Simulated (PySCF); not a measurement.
Isomers of C2H6OSi. Isolated molecules, 0 K electronic values unless said otherwise. One relaxed conformer stands for each flexible species; it need not be the lowest. Strings in code marks are SMILES.

The S1 excitation (TDA) from two functionals at the same geometries (B3LYP-D3(BJ)/def2-TZVP), both in PySCF: PBE-D3(BJ)/def2-TZVP and B3LYP-D3(BJ)/def2-TZVP. B3LYP has the VWN-RPA correlation part, as in Gaussian. Excitations are Tamm–Dancoff values on a coarser integration grid. The basis has no diffuse functions, so Rydberg states are missing or too high.

```csv
species,B3LYP-D3(BJ)/def2-TZVP (eV)
`C/C=[SiH]/O` (C–Si–O–H torsion 0°),4.43
`[SiH2]=COC` (C–O–C–Si torsion 0°),5.16
`O[C@@H]1C[SiH2]1` (H–O–C–Si torsion 142°),6.12
`[SiH]1(O)CC1` (H–O–Si–C torsion 31°),5.71
`CC(O)=[SiH2]` (Si–C–O–H torsion 17°),4.52
`[Si](C)(O)=C` (C–Si–O–H torsion 0°),4.66
"`C=C[SiH2]O` (C–C–Si–O torsion -7°, C–Si–O–H torsion -69°)",6.41
`O1[SiH2]CC1`,6.12
`O=CC[SiH3]` (O–C–C–Si torsion 97°),4.32
`O/C=C/[SiH3]` (H–O–C–C torsion 0°),6.19
```

Question: What does PBE-D3(BJ)/def2-TZVP give for each?

Answer: 
- `C/C=[SiH]/O` (C–Si–O–H torsion 0°): 4.16
- `[SiH2]=COC` (C–O–C–Si torsion 0°): 4.96
- `O[C@@H]1C[SiH2]1` (H–O–C–Si torsion 142°): 5.58
- `[SiH]1(O)CC1` (H–O–Si–C torsion 31°): 5.27
- `CC(O)=[SiH2]` (Si–C–O–H torsion 17°): 4.37
- `[Si](C)(O)=C` (C–Si–O–H torsion 0°): 4.38
- `C=C[SiH2]O` (C–C–Si–O torsion -7°, C–Si–O–H torsion -69°): 5.75
- `O1[SiH2]CC1`: 5.45
- `O=CC[SiH3]` (O–C–C–Si torsion 97°): 4.14
- `O/C=C/[SiH3]` (H–O–C–C torsion 0°): 5.88
Over these rows, drawn at random from the members with no instability flagged (it was tested for open shells, ions and some series alone), PBE minus B3LYP-D3(BJ): mean -0.37 eV, from -0.68 eV to -0.15 eV.
